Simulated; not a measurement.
A set of 12 reactions (ligand exchange), with CCSD(T)/CBS values in kJ/mol:

```json
{"reaction": "`O[SiH2][CH2][ZnH]` + CH₃SH → `C[S][ZnH]` + `C[SiH2]O`", "ΔE": "-78.2"}
{"reaction": "`C=C[SiH2][GeH3]` + `O[Si](F)(Cl)Cl` → `F[Si](Cl)(Cl)[O][GeH3]` + `C=C[SiH3]`", "ΔE": "-26.7"}
{"reaction": "`BBN` + `CN[SiH2]Cl` → `BN(C)[SiH2]Cl` + `BN`", "ΔE": "-165.0"}
{"reaction": "`O[CH2][GeH2][SiH3]` + CH₃NH₂ → `C[NH][GeH2][SiH3]` + CH₃OH", "ΔE": "-22.1"}
{"reaction": "`CO[SiH](F)[SiH3]` + H₂Se → `CO[SiH](F)[SeH]` + SiH₄", "ΔE": "-76.5"}
{"reaction": "`OBC[SiH3]` + `BCS` → `BCSBO` + `C[SiH3]`", "ΔE": "-88.5"}
{"reaction": "`F[SiH2][GeH2][SiH3]` + `C[NH][GeH3]` → `C[N]([GeH3])[SiH2]F` + `[SiH3][GeH3]`", "ΔE": "-72.2"}
{"reaction": "`BBN` + H₂S → `NBS` + BH₃", "ΔE": "-84.0"}
{"reaction": "`B[SiH](B)CF` + `CN[SiH2]Cl` → `BN(C)[SiH2]Cl` + `B[SiH2]CF`", "ΔE": "-155.2"}
{"reaction": "`B[Se][SiH2]C` + `C[NH][AlH2]` → `C[SiH2][N](C)[AlH2]` + `B[SeH]`", "ΔE": "8.4"}
{"reaction": "`FB(Cl)Br` + HCl → `FB(Cl)Cl` + HBr", "ΔE": "-8.6"}
{"reaction": "`CC(=N)[SiH3]` + `C=C[SiH2]O` → `C=C[SiH2]O[SiH3]` + `CC=N`", "ΔE": "-118.1"}
```

Program: an electronic-structure code. Geometries: PBE0-D4/def2-TZVP. ΔE: electronic, gas phase. CCSD(T)/CBS is the MP2 limit (def2-TZVPP, def2-QZVPP) plus CCSD(T) − MP2 in def2-TZVPP, frozen cores. This one scheme is used for every species. Functionals use def2-TZVPP. B3LYP here is the variant with VWN-RPA as its local correlation; programs differ in this. For Br, Ge, Se outer-core shells are correlated without core-valence functions, which leaves a few kJ/mol of doubt a bond. Scalar relativity is left out up to krypton. Each species was taken in one conformer, which may not be the lowest. Close contacts that the SMILES don't draw, and that count in the energies: S···B 2.14 Å in `BCSBO`.

Give the mean, mean absolute and largest difference (level minus CCSD(T)/CBS, kJ/mol) for: r2SCAN-D4, PBE0-D4, ωB97X-V, ωB97M-V, PBE, r2SCAN, B3LYP, MP2/def2-TZVPP, SCS-MP2/def2-TZVPP, CCSD(T)/def2-TZVPP, HF/def2-QZVPP, MP2/def2-QZVPP, HF/CBS(def2), MP2/CBS(def2). (Estimate.)

The calculation gave: 
```tsv
level	mean	mean absolute	largest
r2SCAN-D4	1.3	4.0	-11.3
PBE0-D4	4.6	6.5	12.6
ωB97X-V	1.4	3.1	6.5
ωB97M-V	-0.4	2.0	-4.5
PBE	8.4	11.3	19.3
r2SCAN	1.7	4.4	-10.7
B3LYP	2.7	4.9	8.9
MP2/def2-TZVPP	-5.0	5.9	-9.9
SCS-MP2/def2-TZVPP	-4.7	5.6	-14.2
CCSD(T)/def2-TZVPP	-0.9	2.5	6.4
HF/def2-QZVPP	-4.1	13.2	41.0
MP2/def2-QZVPP	-4.7	5.2	-9.4
HF/CBS(def2)	-4.2	13.3	41.1
MP2/CBS(def2)	-4.1	4.9	-10.6
```

The largest T1 diagnostic in the set is 0.014, for `C[S][ZnH]` (customary mark 0.02).

CCSD(T)/CBS is a level of theory with its own doubt, and the functionals carry their triple-zeta basis error, so these figures describe this set and don't rank the functionals.

Wall times of runs on species here (2 to 15 atoms): PBE0-D4/def2-TZVPP single point (45 runs), 0.2 to 11 s each on 2 to 4 threads, plus one NVIDIA H100 GPU for 2 of the runs; wB97X-V/def2-TZVPP single point (45 runs), 0.45 to 17 s each on 2 to 4 threads, plus one NVIDIA H100 GPU for 2 of the runs; MP2/def2-QZVPP single point (29 runs), 4.9 to 40 s each on 2 to 4 threads, plus one NVIDIA H100 GPU for one of the runs; PBE0-D4/def2-TZVP vibrational analysis (36 runs), 1.5 s to 4 min each on 2 to 4 threads, plus one NVIDIA H100 GPU for 2 of the runs. They ran on various AMD EPYC, Arm Neoverse and Intel Xeon processors (where recorded). Some hosts and some GPUs were shared with other jobs. The program was a development build.
